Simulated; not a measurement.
Reactions of Cl2FHMoO2, SMILES `[O]=[Mo]([OH])([F])([Cl])[Cl]`.

Program: an electronic-structure code. Geometries: PBE0-D4/def2-TZVP. ΔE: electronic, gas phase. CCSD(T)/CBS is the MP2 limit (def2-TZVPP, def2-QZVPP) plus CCSD(T) − MP2 in def2-TZVPP, frozen cores. This one scheme is used for every species. Functionals use def2-TZVPP. B3LYP here is the variant with VWN-RPA as its local correlation; programs differ in this. Elements past krypton have def2 core potentials. For Ga, Mo, Se outer-core shells are correlated without core-valence functions, which leaves a few kJ/mol of doubt a bond. Scalar relativity is left out up to krypton. Each species was taken in one conformer, which may not be the lowest.

```
                                                                                                                               reaction  CCSD(T)/CBS(def2) (kcal/mol)
                                                           `[O]=[Mo]([OH])([F])([Cl])[Cl]` + H–F → `[O]=[Mo]([OH])([F])([F])[Cl]` + HCl                             ?
                                                           `[O]=[Mo]([OH])([F])([Cl])[Cl]` + H–F → `[O]=[Mo]([F])([F])([Cl])[Cl]` + H₂O                          -3.8
                                                          `[O]=[Mo]([OH])([F])([Cl])[Cl]` + HCl → `[O]=[Mo]([F])([Cl])([Cl])[Cl]` + H₂O                          -3.8
`[O]=[Mo]([OH])([F])([Cl])[Cl]` + `C[O][Mo](=[O])([Cl])([Cl])[Cl]` → `C[O][Mo](=[O])([OH])([Cl])[Cl]` + `[O]=[Mo]([F])([Cl])([Cl])[Cl]`                             ?
                           `[O]=[Mo]([OH])([F])([Cl])[Cl]` + `C[Si](O)(F)[SiH3]` → `[O]=[Mo]([F])([F])([Cl])[Cl]` + `C[Si](O)(O)[SiH3]`                           8.1
                                   `[O]=[Mo]([OH])([F])([Cl])[Cl]` + `CN1[SiH2]C1O` → `[O]=[Mo]([OH])([OH])([Cl])[Cl]` + `CN1[SiH2]C1F`                          -0.8
                                                         `[O]=[Mo]([OH])([F])([Cl])[Cl]` + H₂O → `[O]=[Mo]([OH])([OH])([Cl])[Cl]` + H–F                          -0.3
                                   `[O]=[Mo]([OH])([F])([Cl])[Cl]` + `C[Se][SiH2]Cl` → `[O]=[Mo]([F])([Cl])([Cl])[Cl]` + `C[Se][SiH2]O`                          -1.1
                                                       `[O]=[Mo]([OH])([F])([Cl])[Cl]` + CH₃OH → `C[O][Mo](=[O])([OH])([Cl])[Cl]` + H–F                          -8.1
                           `[O]=[Mo]([OH])([F])([Cl])[Cl]` + `[F][Ga]([Cl])[Cl]` → `[O]=[Mo]([OH])([F])([F])[Cl]` + gallium trichloride                             ?
```

Fill in the missing values. (Best estimate.)

Computed: `[O]=[Mo]([OH])([F])([Cl])[Cl]` + H–F → `[O]=[Mo]([OH])([F])([F])[Cl]` + HCl: -1.3 kcal/mol; `[O]=[Mo]([OH])([F])([Cl])[Cl]` + `C[O][Mo](=[O])([Cl])([Cl])[Cl]` → `C[O][Mo](=[O])([OH])([Cl])[Cl]` + `[O]=[Mo]([F])([Cl])([Cl])[Cl]`: +0.4 kcal/mol; `[O]=[Mo]([OH])([F])([Cl])[Cl]` + `[F][Ga]([Cl])[Cl]` → `[O]=[Mo]([OH])([F])([F])[Cl]` + gallium trichloride: -10.6 kcal/mol.

Largest T1 diagnostic: 0.025, for `C[O][Mo](=[O])([Cl])([Cl])[Cl]`.

Wall times of runs on species here (2 to 13 atoms): CCSD(T)/def2-QZVPP single point (5 runs), 0.75 to 87 s each on 2 threads, plus one NVIDIA H100 GPU for one of the runs; PBE0-D4/def2-TZVPP single point (19 runs), 0.15 to 8 s each on 2 to 4 threads, plus one NVIDIA H100 GPU for 3 of the runs; MP2/def2-QZVPP single point (14 runs), 4.7 to 26 s each on 2 to 4 threads, plus one NVIDIA H100 GPU for 4 of the runs; PBE0-D4/def2-TZVP relaxation (19 runs), 0.65 s to 2.6 min each on 2 to 4 threads, plus one NVIDIA H100 GPU for 4 of the runs; CCSD(T)/def2-TZVPP single point (19 runs), 0.25 s to 7.7 min each on 2 to 4 threads, plus one NVIDIA H100 GPU for 5 of the runs; PBE0-D4/def2-TZVP vibrational analysis (14 runs), 0.8 s to 2.9 min each on 2 to 4 threads, plus one NVIDIA H100 GPU for 2 of the runs. They ran on various AMD EPYC and Arm Neoverse processors (where recorded). Some hosts and some GPUs were shared, and the program was a development build.
